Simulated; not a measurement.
Reaction (cleavage of the Si–B bond): `CB[SiH](F)F` + `O[SiH2]S` → `F[SiH](F)O[SiH2]S` + `BC`

Computed with an electronic-structure code on PBE0-D4/def2-TZVP structures; ΔE is electronic, products minus reactants. CBS: MP2 limit from def2 TZ/QZ plus the TZ coupled-cluster correction, frozen cores. This one scheme is used for every species. DFT in def2-TZVPP. B3LYP here is the variant with VWN-RPA as its local correlation; programs differ in this. One conformer a species, not always the lowest.

`CB[SiH](F)F`:

Cartesian coordinates in Å:
```
C 1.285 0.892 -0.176
B 0.398 -0.321 -0.535
Si -1.299 -0.781 0.460
F -1.542 0.212 1.688
F -2.551 -0.600 -0.516
H 0.869 1.682 -0.830
H 1.194 1.272 0.843
H 2.334 0.801 -0.464
H 0.678 -1.000 -1.484
H -1.368 -2.158 1.014
```

`O[SiH2]S`:

```xyz
7

O    -0.888    1.102    0.506
Si   -0.311   -0.122   -0.424
S     1.361   -1.128    0.437
H    -1.078    0.902    1.425
H    -1.299   -1.215   -0.606
H     0.040    0.521   -1.707
H     2.175   -0.060    0.371
```

`F[SiH](F)O[SiH2]S`:

```xyz
10

F    -0.706   -2.415   -1.131
Si   -1.227   -0.923   -1.087
F    -2.657   -0.958   -0.414
O    -0.235   -0.030   -0.208
Si    0.574    0.570    1.082
S     1.850    2.171    0.526
H    -1.343   -0.409   -2.453
H    -0.394    1.152    2.037
H     1.360   -0.533    1.678
H     2.778    1.374   -0.032
```

`BC`:

Cartesian coordinates in Å:
```
B -0.761 0.422 0.126
C 0.538 -0.389 -0.101
H -1.355 0.905 -0.797
H -1.165 0.641 1.233
H 0.624 -0.866 -1.079
H 1.329 0.383 -0.074
H 0.789 -1.097 0.691
```

| level | ΔE (eV) |
| --- | --- |
| PBE0-D4 | -1.52 |
| B3LYP-D4 | -1.66 |
| ωB97X-V | -1.62 |
| B3LYP | -1.64 |
| MP2/def2-QZVPP | -1.76 |
| SCS-MP2/def2-QZVPP | -1.77 |
| HF/CBS(def2) | -1.98 |
| CCSD/CBS(def2) | -1.72 |

**Question.** What does CCSD(T)/CBS give? (Estimate.)

**Answer.** The calculation gave: -1.68 eV. The listed levels differ from it by 0.16, 0.02, 0.06, 0.04, -0.08, -0.09, -0.30, -0.04 eV.

Largest T1 diagnostic among the species: 0.012.

From PBE to PBE0 (25 % exact exchange), in def2-TZVPP and without D4, ΔE moves by −0.12 eV. In def2-TZVPP, CCSD(T) changes the Hartree–Fock value by +0.25 eV (the triples alone add +0.03 eV) and MP2 changes it by +0.19 eV.

CCSD(T)/CBS has its own doubt, a few kJ/mol and more with outer-core shells, so smaller differences from it don't rank the levels.

Wall-clock times of runs on species here (7 to 10 atoms): PBE0-D4/def2-TZVPP single point (4 runs), 1.3 to 4.9 s each on 2 to 4 threads; B3LYP-D4/def2-TZVPP single point (4 runs), 2.4 to 7.5 s each on 2 to 4 threads; wB97X-V/def2-TZVPP single point (4 runs), 3.7 to 13 s each on 2 to 4 threads; MP2/def2-QZVPP single point (3 runs), 16 to 32 s each on 2 to 4 threads; PBE0-D4/def2-TZVP vibrational analysis (2 runs), 38 s to 1.9 min each on 2 threads; CCSD(T)/def2-TZVPP single point (4 runs), 7 s to 6.5 min each on 2 to 4 threads. They ran on AMD EPYC 7571 or Arm Neoverse V1 (where recorded). Some hosts were shared, and the program was a development build.
